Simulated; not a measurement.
Isolated molecules relaxed with PBE0-D4/def2-TZVP; ΔE leaves out vibrations. CBS: MP2 limit from def2 TZ/QZ plus the TZ coupled-cluster correction, frozen cores. DFT in def2-TZVPP. B3LYP here is the variant with VWN-RPA as its local correlation; programs differ in this. def2 core potentials past Kr. For Hf outer-core shells are correlated without core-valence functions, which leaves a few kJ/mol of doubt a bond. Each species was taken in one conformer, which may not be the lowest.

Consider the substitution at a C–O bond: `CC[O][Hf]([Cl])([N](C)C)[N](C)C` + `CSS` → `CCSSC` + `C[N](C)[Hf]([OH])([Cl])[N](C)C`.

`CC[O][Hf]([Cl])([N](C)C)[N](C)C`:

Z-matrix (Å, degrees):
```
Hf
Cl 1 2.400
N 1 2.019 2 111.7
C 1 2.941 2 94.2 3 20.4
N 1 2.030 2 108.0 3 116.2
C 1 3.171 2 117.8 3 97.4
O 1 1.919 2 112.3 3 -121.4
C 1 3.164 2 122.2 3 -19.0
C 1 2.963 2 93.4 3 138.2
H 4 1.098 1 72.7 2 48.0
H 4 1.100 1 125.9 2 146.9
H 4 1.099 1 124.3 2 -50.9
H 6 1.100 1 123.8 2 -8.1
H 6 1.092 1 82.0 2 -114.4
H 6 1.100 1 122.6 2 139.7
C 7 1.395 1 161.0 2 -107.2
H 8 1.092 1 82.1 2 -119.0
H 8 1.099 1 122.1 2 -12.8
H 8 1.100 1 123.9 2 134.7
H 9 1.098 1 73.2 2 52.3
H 9 1.100 1 124.3 2 152.0
H 9 1.099 1 125.8 2 -46.2
C 16 1.513 7 112.0 1 -2.7
H 16 1.097 7 108.9 1 119.4
H 16 1.097 7 108.7 1 -124.4
H 23 1.093 16 110.5 7 -178.5
H 23 1.093 16 110.6 7 -58.4
H 23 1.093 16 110.8 7 61.7
```

`CSS`:

```xyz
7

C     0.349    0.360   -0.831
S    -0.511   -1.092   -0.196
S    -1.237   -0.448    1.595
H     1.215    0.603   -0.216
H    -0.325    1.213   -0.890
H     0.685    0.094   -1.836
H    -0.174   -0.731    2.375
```

`CCSSC`:

Cartesian coordinates in Å:
```
C 0.875 0.619 -1.788
C -0.142 1.088 -0.772
S -1.470 -0.106 -0.445
S -0.511 -1.678 0.404
C -0.466 -1.236 2.153
H 1.363 -0.296 -1.446
H 0.400 0.413 -2.749
H 1.646 1.380 -1.938
H -0.681 1.974 -1.124
H 0.328 1.354 0.178
H -0.008 -2.082 2.671
H -1.475 -1.081 2.534
H 0.141 -0.347 2.321
```

`C[N](C)[Hf]([OH])([Cl])[N](C)C`:

Cartesian coordinates in Å:
```
C -2.346 1.712 -0.222
N -1.306 0.733 -0.436
C -1.513 -0.045 -1.629
Hf 0.154 0.694 0.967
O -0.552 0.235 2.706
Cl 1.217 2.843 0.945
N 1.440 -0.751 0.399
C 1.818 -1.986 1.037
C 2.157 -0.505 -0.832
H -2.158 2.298 0.687
H -3.334 1.244 -0.109
H -2.406 2.431 -1.051
H -1.541 0.589 -2.527
H -2.463 -0.598 -1.592
H -0.710 -0.775 -1.757
H -1.286 0.147 3.307
H 1.613 -2.851 0.391
H 1.262 -2.121 1.967
H 2.890 -2.003 1.278
H 1.963 -1.288 -1.580
H 3.242 -0.456 -0.669
H 1.858 0.452 -1.280
```

| level | ΔE (kJ/mol) | difference from CCSD(T)/CBS |
| --- | --- | --- |
| revPBE-D4 | -43.9 | -2.3 |
| BLYP-D4 | -36.9 | 4.7 |
| B3LYP-D4 | -35.7 | 5.9 |
| BHLYP-D4 | -33.1 | 8.5 |
| PBE0 | -40.7 | 0.9 |
| B3LYP | -34.1 | 7.5 |
| LC-ωPBE | -40.0 | 1.6 |
| RPA@PBE/def2-TZVPP | -26.0 | 15.6 |
| MP2/def2-SVP | -27.5 | 14.1 |
| CCSD/def2-SVP | -16.6 | 25.0 |
| MP2/def2-TZVPP | -43.2 | -1.6 |
| CCSD(T)/def2-TZVPP | -33.4 | 8.2 |
| HF/def2-QZVPP | -25.3 | 16.3 |
| MP2/def2-QZVPP | -47.8 | -6.2 |
| SCS-MP2/def2-QZVPP | -41.6 | 0.0 |
| MP2/CBS(def2) | -51.4 | -9.8 |
| CCSD(T)/CBS | -41.6 | 0 |

Largest T1 diagnostic among the species: 0.014.

In def2-TZVPP, CCSD(T) changes the Hartree–Fock value by −7.9 kJ/mol (the triples alone add −1.7 kJ/mol) and MP2 changes it by −17.6 kJ/mol. At CCSD(T), def2-SVP lies +24.2 kJ/mol from the extrapolated value and def2-TZVPP +8.2 kJ/mol.

CCSD(T)/CBS has its own doubt, a few kJ/mol and more with outer-core shells, so smaller differences from it don't rank the levels.

Wall times of runs on species here (7 to 28 atoms): revPBE-D4/def2-TZVPP single point (4 runs), 1.3 to 2.7 s each on 2 to 11 threads, plus one NVIDIA H100 GPU for 2 of the runs; PBE0-D4/def2-TZVPP single point (4 runs), 2.1 to 3.7 s each on 2 to 11 threads, plus one NVIDIA H100 GPU for 2 of the runs; BHLYP-D4/def2-TZVPP single point (4 runs), 2.1 to 3 s each on 2 to 11 threads, plus one NVIDIA H100 GPU for 2 of the runs; LC-wPBE/def2-TZVPP single point (2 runs), 3.1 to 4.1 s each on one NVIDIA H100 GPU, with 4 to 11 threads; PBE0-D4/def2-TZVP relaxation (4 runs), 13 s to 2.3 min each on 2 to 11 threads, plus one NVIDIA H100 GPU for 2 of the runs; PBE0-D4/def2-TZVP vibrational analysis (2 runs), 57 s to 2 min each on 2 to 4 threads. They ran on AMD EPYC 7R13 or Intel Xeon 6975P-C (where recorded). Some hosts and some GPUs were shared, and the program was a development build.
